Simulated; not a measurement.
Removal energies from the flerovium ion Fl4+, [Rn] 5f14 6d10, by Delta-SCF beside the eigenvalue of the level emptied. Calculated with a radial shooting solver on a logarithmic mesh with Libxc functionals: Dirac Kohn-Sham, PBE, spin-unpolarised, spherical densities, finite nucleus; Fermi nuclear charge, rms radius of each element as measured or else 0.836 A^(1/3) + 0.57 fm. Sub-shells are occupied by j as written (lower j first in brackets).

| removed from | final configuration | Delta-SCF (eV) | -eigenvalue (eV) |
|---|---|---|---|
| 6d5/2 | [Rn] 5f14 6d(3/2: 4, 5/2: 5) | 60.972 | 54.056 |
| 6d3/2 | [Rn] 5f14 6d(3/2: 3, 5/2: 6) | 65.947 | 58.747 |
| 6p3/2 | [Hg] 5f14 6p(1/2: 2, 3/2: 3) 6d10 | 115.18 | 106.94 |
| 5f7/2 | [Rn] 5f(5/2: 6, 7/2: 7) 6d10 | 145.47 | 133.93 |

Timing: 5 timed runs behind this needed 0.16 s of wall time each, on one thread (processor not recorded).
